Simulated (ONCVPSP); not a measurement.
terbium: ONCV pseudisation with PBE, scalar-relativistic reference atom.

ONCVPSP 4.0.1 input, shortened (lines: element, Z, core and valence counts, functional; n l f; lmax; l rc ep ncon nbas qcut; lloc lpopt rc5 dvloc0; l nproj debl; icmod fcfact rcfact), PBE, scalar-relativistic:

```
  Tb 65.00   10    4        4      upf
    1    0    2.00
    2    0    2.00
    2    1    6.00
    3    0    2.00
    3    1    6.00
    3    2   10.00
    4    0    2.00
    4    1    6.00
    4    2   10.00
    5    0    2.00
    4    3    9.00
    5    1    6.00
    5    2    1.00
    6    0    1.00
    3
    0    2.70    0.00    4    8    2.00
    1    2.25    0.00    4    7    5.90
    2    3.85    0.00    5   10    3.80
    3    0.75    0.00    3    7   23.10
    4    5    0.50   -1.00
    0    3    0.70
    1    1    3.70
    2    2    2.00
    3    1    4.00
    1    0.25    0.00
```

All-electron outer shells of the reference configuration (PBE, scalar-relativistic, ld1.x):

| shell | level (eV) | outermost node (bohr) | outermost maximum (bohr) |
| --- | --- | --- | --- |
| 5s | -46.62 | 0.64 | 1.18 |
| 5p | -24.03 | 0.69 | 1.35 |
| 6s | -3.47 | 1.61 | 3.58 |
| 4f | -2.25 | – | 0.56 |
| 5d | -0.94 | 0.78 | 2.20 |

Does this generation succeed?

No. ONCVPSP 4.0.1 stopped with "sratom123: lschfb convergence ERROR n,l,iter= 4 3 4": the all-electron bound-state solver failed for one shell.

The ONCVPSP run behind this lasted 0.08 s of wall time on one thread (processor not recorded).
